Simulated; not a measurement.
**One elementary step**

Start structure (CH$_{10}$OSi$_{2}$, closed shell), relaxed at PBE0-D4/def2-TZVP:

Si1  (-0.850, -0.750, 1.062)
O2  (-0.389, -2.162, 0.339)
H3  (-1.525, 0.025, -0.009)
H4  (-1.828, -1.021, 2.156)
C5  (0.589, 0.206, 1.757)
H6  (0.837, -0.219, -1.888)
Si7  (0.281, 1.064, -2.384)
H8  (-0.070, -2.867, 0.902)
H9  (0.244, 1.158, 2.171)
H10  (1.084, -0.347, 2.560)
H11  (1.328, 0.420, 0.982)
H12  (1.106, 1.556, -3.517)
H13  (-1.117, 0.866, -2.840)
H14  (0.309, 2.070, -1.291)
(Å)

The step: CH₆OSi ([CH3][SiH2][OH]) + SiH₄ → CH₈Si₂ ([CH3][SiH2][SiH3]) + H₂O; bonds formed: Si1–Si7, O2–H6; bonds broken: Si1–O2, H6–Si7. Computed with an electronic-structure code (basis: def2-TZVPP and def2-QZVPP); correlated methods freeze the cores. Extrapolation: Hartree–Fock as exp(−7.88 √X), correlation as X^−2.97. Energies below are by CCSD(T) at an estimated basis limit (MP2 extrapolated from triple and quadruple zeta, plus CCSD(T) − MP2 in triple zeta).

Q: What are the electronic barrier and the energy of the step, from the start structure to the end structure? (An estimate is asked for; the value comes from the calculation.)

A: By the calculation: Barrier 63.90 kcal/mol; step energy 20.11 kcal/mol (uphill); reverse barrier, their difference, 43.79 kcal/mol. Barrier and step energy count from the start structure, the reverse barrier from the end structure.

The saddle point: One imaginary mode of 444i cm⁻¹.
```tsv
pair	start (Å)	saddle (Å)	end (Å)
Si1–Si7	4.05	2.80	2.35
O2–H6	3.20	1.04	0.96
Si1–O2	1.65	1.86	3.23
H6–Si7	1.48	2.15	3.24
```

Zero-point energy (harmonic, PBE0-D4): ZPE is 62.38 kcal/mol at the start and 62.28 kcal/mol at the saddle, so the barrier goes from 63.90 to 63.80 kcal/mol.

The T1 diagnostic stays at or below 0.013.

Labels in which every atom is bracketed show which atoms are joined, not bond orders.

For scale, one of the runs: CCSD(T)/def2-TZVPP, 286 basis functions, launched by `dft run in.yaml --threads 8 --pin off --events-out ev --progress --plain --max-ram 19148MiB`. The run took 63 s on 8 CPU threads of an Intel Xeon Platinum 8259CL (shared host), with 8.3 GiB of host memory at its peak.
